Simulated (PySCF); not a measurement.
From one molecule to another.

First species: C₆H₇ClO₂.
Structure used (GFN2-xTB), in Å, numbered top down from 1:
```xyz
16
C6H7ClO2 angstrom
C      2.4910    0.2837    1.5251
C      1.7652   -0.7085    1.0484
C      0.8492   -0.5769   -0.1338
C     -0.5390   -0.9648    0.2422
C     -1.6641   -0.3073   -0.0538
Cl    -3.1853   -0.9227    0.5077
C     -1.7546    0.9479   -0.8299
O     -0.8338    1.4696   -1.4101
O     -2.9828    1.4694   -0.8293
H      2.4661    1.2650    1.0809
H      3.1432    0.1581    2.3726
H      1.7985   -1.6880    1.5078
H      0.8769    0.4326   -0.5386
H      1.1861   -1.2687   -0.9148
H     -0.6260   -1.8692    0.8321
H     -2.9981    2.2888   -1.3481
```

Second species: C5H6Cl3NSi.
SMILES: `[H]/N=C(\CC#C[SiH3])C(Cl)(Cl)Cl`

Levels: PBE0/pcSseg-1 for dipole moment, HOMO energy, LUMO energy and HOMO–LUMO gap; GFN2-xTB for rotational constant A and rotational constant C. Geometries: GFN2-xTB. Each structure is a single optimised conformer of the isolated species, non-relativistic unless stated; the electronic structure was computed with PySCF and density fitting.

Dipoles, sizes and rotational constants follow the conformer. The torsions of the flexible species, by atom-mapped SMILES:
- `[CH2:1]=[CH:2][CH2:3]/[CH:4]=[C:5](/[Cl:6])[C:7](=[O:8])[OH:9]`: C1–C2–C3–C4 -123°, C2–C3–C4–C5 134°, C4–C5–C7–O8 8°, H–O9–C7–C5 180°
- `[H]/[N:1]=[C:2](\[CH2:3][C:4]#[C:5][SiH3:6])[C:7]([Cl:8])([Cl:9])[Cl:10]`: N1–C2–C3–C4 1°, N1–C2–C7–Cl8 119°

Values for the first species:

```
Dipole moment         : 0.72 D
HOMO energy           : -7.55 eV
LUMO energy           : -1.68 eV
HOMO–LUMO gap         : 5.87 eV
Rotational constant A : 2.138 GHz
Rotational constant C : 0.628 GHz
```

(1) Estimate the same properties for the second species, and the change in each.

Results:

(1) 
```csv
property,first,second,second less first
dipole moment,0.72 D,2.73 D,+2.01 D
HOMO energy,-7.55 eV,-8.25 eV,-0.70 eV
LUMO energy,-1.68 eV,-1.38 eV,+0.30 eV
HOMO–LUMO gap,5.87 eV,6.87 eV,+1.00 eV
rotational constant A,2.138 GHz,1.434 GHz,-0.704 GHz
rotational constant C,0.628 GHz,0.288 GHz,-0.340 GHz
```

On the first: The dipole equals about 2.4 × 10⁻³⁰ C·m (1 D = 3.33564 × 10⁻³⁰ C·m).

On the second: The dipole matches unit charges of opposite sign 0.57 Å apart (1 e·Å = 4.8032 D).

Run times: of two timed runs behind this (PBE0/pcSseg-1 NMR shielding; inputs of 16 atoms), the shorter needed 29 s of wall time and the longer 59 s, on one thread of Arm Neoverse V1 or Arm Neoverse V2. The hosts were shared with other jobs.
